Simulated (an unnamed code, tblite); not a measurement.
Cost and result up the ladder for SiH(NHMe)3 (C3H13N3Si) (20 atoms). Charge 0, multiplicity 1. Geometry: r2SCAN-D4/def2-SVP.

```xyz
20

Si   -0.3133   -0.1081    0.1592
H    -1.3287    0.8783    0.6550
N     0.1696   -1.4658    1.1113
C     1.0637   -1.4593    2.2495
H    -0.4414   -2.2766    1.0704
H     1.7741   -2.3069    2.2247
H     1.6570   -0.5323    2.2340
H     0.5385   -1.4968    3.2246
N     1.1220    0.8548    0.0135
C     1.1750    2.2825   -0.2167
H     1.9928    0.3737   -0.1981
H     1.3532    2.5604   -1.2751
H     0.2159    2.7383    0.0776
H     1.9602    2.7716    0.3889
N    -1.1009   -0.8481   -1.1970
C    -2.0829   -0.2183   -2.0531
H    -0.6410   -1.6478   -1.6254
H    -2.8895   -0.9173   -2.3416
H    -2.5621    0.6144   -1.5132
H    -1.6620    0.2033   -2.9886
```

The unnamed code on 4 threads of Intel Xeon on a shared host; xTB runs through tblite on one thread. Times are rough, summed over both states, and most runs start from the orbitals of an earlier one. PBE0-D4/def2-TZVP serves as the yardstick here, not as an exact answer. The other state is a doublet.

The xTB rows come from tblite. HOMO above LUMO, or a gap near zero within one spin, warns that the state may not be the lowest or that an electron is smeared out.

Raw xTB energies of ions are shifted by several eV.

```
              level  functions  wall time  vertical IE (eV)  difference from PBE0-D4/def2-TZVP (eV)                                     remarks
           GFN2-xTB         46          –             12.06                                    4.09                                           –
           GFN1-xTB         59          –             12.79                                    4.82                                           –
   PBE-D4/def2-TZVP        301       13 s              7.53                                   -0.45  gap within one spin near zero (+1 doublet)
revPBE-D4/def2-TZVP        301       13 s              7.56                                   -0.42  gap within one spin near zero (+1 doublet)
  PBE0-D4/def2-TZVP        301       35 s              7.98                                    0.00                                           –
```

Wall-clock times with 20 atoms in the input: PBE-D4/def2-TZVP single point in the unnamed code (2 runs), 4.5 to 8 s each on 4 threads; revPBE-D4/def2-TZVP single point in the unnamed code (2 runs), 4.3 to 8.5 s each on 4 threads; PBE0-D4/def2-TZVP single point in the unnamed code (2 runs), 6 to 29 s each on 4 threads. They ran on Intel Xeon at 2.7 GHz. The times give a sense of scale, and aren't a controlled comparison. The machines were shared, so the times are rough. The unnamed code was a development build.
